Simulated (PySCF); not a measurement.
Cl₂Ge (SMILES [Cl][Ge][Cl]), singlet, geometry from GFN2-xTB.

Here is a job for PySCF.
```python
from pyscf import gto, scf, dft

mol = gto.M(
    atom='''
Ge   -0.00059285   -0.00984996    0.71845420
Cl    1.03004534    1.30072876   -0.65763687
Cl   -1.02892939   -1.28218766   -0.69474750
''',
    basis='pcseg-1',
    verbose=4,
)

mf = dft.RKS(mol)
mf.xc = 'b3lyp'
mf = mf.density_fit(auxbasis='def2-universal-jkfit')
mf.kernel()
mf.analyze()
```

Question: What does this run give for the total energy, nuclear repulsion energy, dipole moment, HOMO-LUMO gap?

Answer: 
```json
{
 "total_energy": "-2997.3036 Eh",
 "nuclear_repulsion_energy": "312.6202 Eh",
 "dipole_moment": "2.05 D",
 "HOMO-LUMO gap": "4.62 eV"
}
```
